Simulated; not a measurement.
The radium ion Ra+, configuration [Rn] 7s1.

Method: scalar-relativistic Kohn-Sham, PBE, spin-polarised, spherical densities, point nucleus; open shells are filled with parallel spins first (spin-orbit coupling, left out, can overturn this in heavy ions); computed with a radial shooting solver on a logarithmic mesh with Libxc functionals.

Energy parts (eV):
total: -679580.33
kinetic: 786331.18
electron-nucleus: -1709390.69
Hartree: 255346.91
exchange-correlation: -11867.72

Orbitals (lengths in bohr, moments of r in powers of bohr; r(90%) holds 90 % of the orbital's charge):
orbital  occ.  eigenvalue (eV)   <1/r>  r(90%)
1s up       1        -104249.9   113.8  0.0268
1s down     1        -104249.9   113.8  0.0268
2s up       1        -19163.15   26.77  0.0954
2s down     1        -19163.15   26.77  0.0954
2p up       3        -16138.96   22.83  0.0922
2p down     3        -16138.95   22.83  0.0922
3s up       1        -4757.789   9.896   0.232
3s down     1        -4757.786   9.896   0.232
3p up       3        -3908.639   8.773   0.241
3p down     3        -3908.635   8.773   0.241
3d up       5        -3123.438   8.180   0.226
3d down     5        -3123.435   8.180   0.226
4s up       1        -1171.618   4.297   0.492
4s down     1        -1171.612   4.297   0.492
4p up       3        -893.9221   3.815   0.533
4p down     3        -893.9159   3.815   0.533
4d up       5        -598.0221   3.443   0.569
4d down     5        -598.0151   3.443   0.569
4f up       7        -278.2177   3.086   0.605
4f down     7        -278.2104   3.086   0.605
5s up       1        -248.1633   1.892    1.03
5s down     1        -248.1513   1.892    1.03
5p up       3        -165.3277   1.633    1.18
5p down     3        -165.3117   1.633    1.18
5d up       5         -74.9076   1.322    1.46
5d down     5         -74.8797   1.322    1.46
6s up       1         -40.6555  0.7794    2.39
6s down     1         -40.5879  0.7803    2.38
6p up       3         -22.2493  0.6132    3.03
6p down     3         -22.0927  0.6168    3.01
6d up       0          -6.3468  0.3529    5.48
6d down     0          -5.7794  0.3664    5.22
7s up       1          -7.9832  0.2926    6.14
7s down     0          -7.2327  0.2999    5.95
7p up       0          -4.8683  0.2205    8.10

The highest occupied level is 7s up at -7.983 eV. Summed over all electrons, <r^2> = 78.98 bohr^2, which gives a Langevin (diamagnetic) susceptibility term of -62.6 x 10^-6 cm^3/mol. For comparison, the ionisation energy in NIST's Atomic Spectra Database is 10.147 eV (measured). In exact Kohn-Sham theory the highest level is minus the ionisation energy, but local and semilocal functionals leave it too shallow, through self-interaction and a potential that decays too fast; potentials with the right tail come closer. The density falls to 0.001 e/bohr^3 at r = 4.77 bohr.

Timing: the run behind this took 0.4 s (wall time) on one thread (processor not recorded).
